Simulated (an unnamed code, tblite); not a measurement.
Removing and adding an electron: CdMe(OMe) (C2H6CdO). Charge 0, multiplicity 1. Geometry: PBE0-D4/def2-SVP. The unnamed code, gas phase; energy differences of separate SCF runs; the oxidised species was run as a doublet alone; the reduced species was run as a doublet alone.

Cartesian coordinates in Å:
```
Cd 0.607 -0.195 -0.138
C 1.642 -1.963 -0.538
H 1.054 -2.603 -1.212
H 1.832 -2.514 0.394
H 2.606 -1.739 -1.018
O -0.236 1.553 0.228
C -1.571 1.794 0.505
H -2.260 1.530 -0.326
H -1.724 2.874 0.699
H -1.950 1.263 1.406
```

In the def2 sets Cd takes a core potential; there is no spin–orbit coupling. The xTB rows come from tblite. HOMO above LUMO, or a gap near zero within one spin, warns that the state may not be the lowest or that an electron is smeared out.

```csv
level,−HOMO (eV),vertical IE (eV),−LUMO (eV),vertical EA (eV),HOMO–LUMO gap (eV),IE − EA (eV),remarks
GFN1-xTB,10.33,13.44,6.22,3.49,4.12,9.95,–
GFN2-xTB,9.67,12.88,5.94,2.37,3.73,10.51,–
PBE-D4/def2-TZVP,5.28,8.80,1.36,–,3.93,–,gap within one spin near zero (+1 doublet)
PBE-D4/def2-TZVPD,5.34,–,1.45,-0.48,3.88,–,HOMO above zero (-1 doublet)
r2SCAN-D4/def2-TZVP,5.54,8.80,1.05,–,4.49,–,–
r2SCAN-D4/def2-TZVPD,5.58,–,1.12,-0.58,4.47,–,HOMO above zero (-1 doublet)
PBE0-D4/def2-TZVP,6.75,8.87,0.55,–,6.20,–,–
PBE0-D4/def2-TZVPD,6.79,–,0.68,-0.60,6.11,–,HOMO above zero (-1 doublet)
```

   A HOMO above zero means that the electron is unbound at that level or that self-interaction error raises the level; the energy of removing that electron tells which. Raw xTB energy differences between charge states are shifted by several eV; the methods need an empirical correction for them. A negative affinity means that the extra electron isn't bound; its size then hangs on the basis.

Run times (inputs of 10 atoms; wall time) on Intel Xeon at 2.5 GHz. For example: PBE-D4/def2-TZVPD single point in the unnamed code (2 runs), 3.1 to 13 s each on 4 threads; r2SCAN-D4/def2-TZVP single point in the unnamed code (2 runs), 3.3 to 15 s each on 4 threads; r2SCAN-D4/def2-TZVPD single point in the unnamed code (2 runs), 4.9 to 21 s each on 4 threads. The hosts were shared with other jobs. The unnamed code was a development build.
